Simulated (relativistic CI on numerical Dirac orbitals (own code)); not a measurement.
# Line list: Electric-dipole lines, Sg I

These numbers are calculated, not measured: Dirac-Coulomb-Breit CI, orbitals from a KLI potential per configuration, model QED (radiative potential, 1s self-energy scaled to tabulated hydrogen-like ionisation energies), valence Slater integrals scaled by 0.85, P86 correlation energy added to each configuration (own radial code, finite nucleus).

CI space (outside the closed core [Rn] 5f14): 6d⁴7s², 6d³7s²7p, 6d⁵7s, 6d⁴7s7p, 6d⁶, 6d⁴7s7d, 6d³7s²8s, 6d³7s²8p, 6d³7s²7d, 6d⁵7p, 6d³7s²9s, 6d³7s²6f, 6d³7s²9p, 6d³7s²7f. Double excitations out of closed p, d and f shells are left out; levels of such configurations are missing from the list, as are those of other unlisted configurations, and high levels can miss mixing partners.

| λ vac (nm) | Lower | Upper | A (s⁻¹) | log gf | S velocity/length |
| --- | --- | --- | --- | --- | --- |
| 211.92 | 6d⁴7s² ⁵D0 [1] | 6d⁴7s7p ⁵F°1 [195] | 2.87e+08 | -0.24 | 0.77 |
| 212.94 | 6d⁴7s² ⁵D0 [1] | 6d⁴7s7p ⁵F°1 [192] | 6.24e+07 | -0.90 | 0.57 |
| 228.07 | 6d⁴7s² ⁵D1 [2] | 6d⁴7s7p ⁵F°1 [192] | 1.34e+08 | -0.50 | 0.61 |
| 230.07 | 6d⁴7s² ⁵D1 [2] | 6d³7s²7p ³D°2 [187] | 4.67e+07 | -0.73 | 0.77 |
| 233.38 | 6d⁴7s² ⁵D1 [2] | 6d⁴7s7p ⁵F°1 [184] | 1.27e+08 | -0.51 | 0.99 |
| 236.61 | 6d⁴7s² ⁵D1 [2] | 6d⁴7s7p ⁵D°0 [179] | 4.20e+08 | -0.45 | 0.78 |
| 239.46 | 6d⁴7s² ⁵D1 [2] | 6d⁴7s7p ⁵D°2 [175] | 1.74e+08 | -0.13 | 0.83 |
| 243.95 | 6d⁴7s² ⁵D2 [3] | 6d³7s²7p ³D°2 [187] | 4.08e+07 | -0.74 | 0.81 |
| 244.34 | 6d⁴7s² ⁵D2 [3] | 6d⁴7s7p ⁵F°3 [186] | 2.13e+07 | -0.87 | 0.96 |
| 247.68 | 6d⁴7s² ⁵D2 [3] | 6d⁴7s7p ⁵F°1 [184] | 6.90e+07 | -0.72 | 1.02 |
| 249.37 | 6d⁴7s² ⁵D1 [2] | 6d⁴7s7p ⁵P°2 [163] | 4.74e+07 | -0.66 | 0.66 |
| 251.94 | 6d⁴7s² ⁵D0 [1] | 6d⁴7s7p ⁵F°1 [133] | 1.01e+08 | -0.54 | 0.86 |
| 253.73 | 6d⁴7s² ⁵D3 [4] | 6d⁴7s7p ⁵D°2 [190] | 6.76e+07 | -0.49 | 0.72 |
| 254.53 | 6d⁴7s² ⁵D2 [3] | 6d⁴7s7p ⁵D°2 [175] | 3.12e+07 | -0.82 | 0.72 |
| 256.24 | 6d⁴7s² ⁵D3 [4] | 6d⁴7s7p ⁵F°3 [186] | 4.36e+07 | -0.52 | 0.68 |
| 259.15 | 6d⁴7s² ⁵D1 [2] | 6d⁴7s7p ⁵P°1 [150] | 1.23e+08 | -0.43 | 0.65 |
| 260.48 | 6d⁴7s² ⁵D0 [1] | 6d⁴7s7p ³P°1 [125] | 1.45e+08 | -0.36 | 0.58 |
| 262.34 | 6d⁴7s² ⁵D4 [6] | 6d⁴7s7p ⁵P°3 [194] | 8.27e+07 | -0.22 | 0.90 |
| 262.65 | 6d⁴7s² ⁵D4 [6] | 6d⁴7s7p ⁵H°5 [193] | 4.83e+07 | -0.26 | 0.98 |
| 265.76 | 6d⁴7s² ⁵D2 [3] | 6d⁴7s7p ⁵P°2 [163] | 7.22e+07 | -0.42 | 0.72 |
| 266.87 | 6d⁴7s² ⁵D3 [4] | 6d⁴7s7p ⁵H°3 [176] | 2.67e+07 | -0.70 | 0.91 |
| 269.14 | 6d⁴7s² ⁵D1 [2] | 6d⁴7s7p ⁵D°1 [137] | 3.70e+07 | -0.92 | 0.88 |
| 269.93 | 6d⁴7s² ⁵D3 [4] | 6d⁴7s7p ⁵F°4 [171] | 5.33e+07 | -0.28 | 0.98 |
| 272.27 | 6d⁴7s² ⁵D2 [3] | 6d⁴7s7p ⁵F°3 [157] | 4.59e+07 | -0.45 | 1.06 |
| 276.47 | 6d⁴7s² ⁵D4 [6] | 6d⁴7s7p ⁵H°3 [177] | 3.36e+07 | -0.57 | 0.66 |
| 278.92 | 6d⁴7s² ⁵D3 [4] | 6d³7s²7p ³D°3 [164] | 2.38e+07 | -0.71 | 0.75 |
| 279.79 | 6d⁴7s² ⁵D4 [6] | 6d⁴7s7p ⁵G°5 [174] | 1.96e+07 | -0.60 | 0.87 |
| 284.43 | 6d⁴7s² ⁵D3 [4] | 6d³7s²7p ³F°4 [161] | 3.51e+07 | -0.42 | 1.06 |
| 284.84 | 6d⁴7s² ⁵D2 [3] | 6d⁴7s7p ⁵P°2 [140] | 5.48e+07 | -0.48 | 0.88 |
| 285.91 | 6d⁴7s² ⁵D1 [2] | 6d³7s²7p ³F°2 [123] | 2.95e+07 | -0.74 | 0.91 |
| 286.53 | 6d⁴7s² ⁵D4 [6] | 6d⁴7s7p ⁵F°5 [167] | 8.39e+07 | 0.06 | 1.05 |
| 288.36 | 6d⁴7s² ⁵D3 [4] | 6d⁴7s7p ⁵F°4 [156] | 2.87e+07 | -0.49 | 0.86 |
| 289.31 | 6d³7s²7p ⁵G°2 [5] | 6d³7s²8s ³F2 [158] | 3.20e+07 | -0.70 | 0.54 |
| 291.89 | 6d³7s²7p ⁵G°2 [5] | 6d³7s²8s ⁵F1 [155] | 1.00e+08 | -0.42 | 0.54 |
| 292.10 | 6d³7s²7p ⁵G°3 [12] | 6d³7s²8s ⁵F2 [196] | 3.90e+07 | -0.60 | 0.53 |
| 293.98 | 6d⁴7s² ⁵D2 [3] | 6d⁴7s7p ⁵F°3 [132] | 2.24e+07 | -0.69 | 1.16 |
| 299.82 | 6d⁴7s² ⁵D1 [2] | 6d⁴7s7p ⁵F°1 [111] | 3.77e+07 | -0.82 | 1.32 |
| 304.74 | 6d⁴7s² ⁵D0 [1] | 6d³7s²7p ³P°1 [88] | 3.68e+07 | -0.81 | 1.12 |
| 309.04 | 6d⁴7s² ⁵D2 [3] | 6d³7s²7p ³F°3 [122] | 1.48e+07 | -0.83 | 0.78 |
| 335.69 | 6d⁴7s² ⁵D4 [6] | 6d³7s²7p ⁵F°5 [127] | 2.14e+07 | -0.40 | 0.68 |
| 403.68 | 6d⁵7s ⁷S3 [9] | 6d³7s²7p ⁵D°4 [115] | 1.96e+07 | -0.37 | 0.89 |
| 465.89 | 6d⁵7s ⁷S3 [9] | 6d⁴7s7p ⁷P°3 [92] | 2.35e+07 | -0.27 | 0.69 |
| 526.92 | 6d⁵7s ⁷S3 [9] | 6d⁴7s7p ⁷P°3 [76] | 1.07e+07 | -0.51 | 0.57 |
| 538.36 | 6d⁵7s ⁷S3 [9] | 6d³7s²7p ³F°4 [73] | 5.66e+06 | -0.65 | 0.62 |
| 564.14 | 6d⁵7s ⁷S3 [9] | 6d⁴7s7p ⁷P°2 [68] | 1.13e+07 | -0.57 | 0.54 |

Terms are leading LS components. Brackets give the number of a level in order of energy, since labels repeat. The list gives strong lines, with weight on those to low levels, among the lowest 200 of 2254 levels, so that lines to higher ones, which can be the strongest, are missing, and without lines across small gaps between configurations, and without 65 lines that miss the measured interval by over 3.5 %, start from a term whose rates miss tabulated ones by over 60 %, have gauges far apart or, lacking measured levels, span too small a gap for the errors found; lines with a level outside our table were not tested and can miss by more. Levels whose partners in the same complex of configurations lie outside the list can be far off, and so can their lines. Rates are taken at the computed energies, electric ones in the length gauge. A velocity-to-length ratio far from 1 marks an uncertain rate.

For a near-neutral ion this model can misplace configurations by up to about 10,000 cm⁻¹ (more where the count of f electrons changes) and terms by 10 to 25 % of their spread. Rates follow the energies as ν³ (E1, M1) or ν⁵ (E2), so they and the lifetimes can be off by large factors. The fine structure of a lone outer electron comes out too small, for d and f at times inverted, and misplaced configurations move strength between like terms.

LS names give the leading component of a level, which can be under half, so a name can repeat, a term be missing and a line seem to break the LS rules.

Cost: the run behind this needed 5.7 s of wall time on one thread of AMD EPYC 7R43 (Zen 3). The host was shared with other jobs.
